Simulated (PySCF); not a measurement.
Spectra and structures to be paired. Computed, not measured: TDDFT CAM-B3LYP/def2-SVPD, vertical, gas phase, core orbitals frozen in the response (PySCF). Geometries: PBE0-D3(BJ)/def2-SVP; one conformer of each isolated species. Triplets are in the Tamm–Dancoff approximation. Atoms past krypton carry core potentials; spin–orbit coupling is left out. Ions are computed without counter-ions or solvent.

A. B(SMe2)F3 (`CS(C)->B(F)(F)F`)
B. [RuCp(CO)2(AsH3)]+ (`[O+]#[C-]->[Ru+2]1234(<-[AsH3])(<-[C-]#[O+])<-[cH]5[cH]->1[cH]->2[cH-]->3[cH]->45`)
C. Cu(py)(SiH3) (`[SiH3][Cu]<-[n]1ccccc1`)

Lowest singlet levels (six at most, fewer where fewer were computed) with oscillator strengths:

1. 4.16 eV (f 0.000); 4.42 eV (f 0.014); 4.88 eV (f 0.030); 5.02 eV (f 0.005); 5.05 eV (f 0.001); 5.42 eV (f 0.000); T1 3.78 eV
2. 6.86 eV (f 0.003); 7.49 eV (f 0.037); 7.81 eV (f 0.021); 8.67 eV (f 0.076); 8.73 eV (f 0.027); 8.97 eV (f 0.025); T1 6.33 eV
3. 3.63 eV (f 0.003); 4.39 eV (f 0.000); 4.42 eV (f 0.000); 4.67 eV (f 0.000); 4.68 eV (f 0.001); 4.73 eV (f 0.064); T1 3.52 eV

Question: Which spectrum belongs to which structure?

Answer: 1 = B, 2 = A, 3 = C.
- A: S1 at 6.86 eV, HOMO→LUMO+1 (83%); Löwdin shares by element: HOMO sulfur 56%, carbon 15%, fluorine 6% or more (atoms not listed hold the other 24%); LUMO sulfur 36%, carbon 20%, boron 12% (atoms not listed hold the other 32%); HOMO -9.62 and LUMO 0.77 eV; point group Cs.
- B: S1 at 4.16 eV, HOMO→LUMO (85%); for S1 the Löwdin share of ruthenium is 46% in HOMO and 41% in LUMO; HOMO -12.91 and LUMO -4.54 eV.
- C: S1 at 3.63 eV, HOMO→LUMO (90%), HOMO-1→LUMO (9%); for S1 the Löwdin share of copper is 36% in HOMO and at most 12% in LUMO; HOMO -7.01 and LUMO -1.10 eV.


Time and hardware: 3 timed runs behind this (TDDFT CAM-B3LYP/def2-SVPD; inputs of 13 to 19 atoms) took 58 s to 9 min of wall time each, on one thread of Arm Neoverse V1 or Intel Xeon at 2.5 GHz. The hosts were shared, so the times are rough.
